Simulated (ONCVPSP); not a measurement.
# Cutoff test, cobalt, ONCV

- Element: cobalt
- Generator: ONCVPSP 4.0.1
- Type: optimised norm-conserving Vanderbilt (ONCV)
- Functional: PBEsol
- Relativity: scalar-relativistic
- Frozen core: [Ne]
- Valence charge: 17
- Reference configuration: 3s2 3p6 3d7 (charge +2)
- Partial waves: 3s: rc 1.10 bohr, ncon 3, nbas 6, qcut 13.1 1/bohr, 2 projectors, debl 0.5 Ha; 3p: rc 0.80 bohr, ncon 4, nbas 8, qcut 11.4 1/bohr, 1 projector; 3d: rc 1.50 bohr, ncon 3, nbas 8, qcut 11 1/bohr, 2 projectors, debl 2.5 Ha; f scattering state at 0.02 Ha: rc 1.35 bohr, ncon 3, nbas 7, qcut 7.3 1/bohr, 1 projector
- Local potential: polynomial inside 0.75 bohr (lpopt 5, dvloc0 2 Ha)
- Core correction: polynomial model core, fcfact 0.2

In the s channel the program set the typed energies aside and used -4.453, 0.250 Ha.

Problem. For each optimised wave give the share of its norm inside rc, the residual kinetic energy above qcut (Ha) and the cutoffs (Ha) for errors of 10, 1, 0.1 and 0.01 mHa per electron.

Solution.

| wave | norm inside rc | residual KE | 10 mHa | 1 mHa | 0.1 mHa | 0.01 mHa |
| --- | --- | --- | --- | --- | --- | --- |
| 3s | 0.871 | 1.5e-07 | 41.4 | 53.3 | 62.7 | 70.4 |
| s projector 2 | 0.024 | 1.8e-08 | 27.6 | 43.7 | 56.1 | 66.1 |
| 3p | 0.537 | 5.2e-04 | 27.3 | 57.6 | 200.7 | 318.7 |
| 3d | 0.834 | 5.4e-07 | 37.9 | 45.0 | 50.3 | 55.0 |
| d projector 2 | 0.081 | 1.7e-06 | 36.7 | 45.2 | 51.4 | 56.7 |
| f projector 1 | 0.002 | 3.2e-06 | 2.2 | 6.3 | 14.7 | 22.9 |

The occupied waves need 58 Ha and 201 Ha for 1 and 0.1 mHa. Rows with under 1 % of the norm inside rc give no meaningful cutoff.

The ONCVPSP run behind this took 4.8 s (wall time) on one thread (processor not recorded).
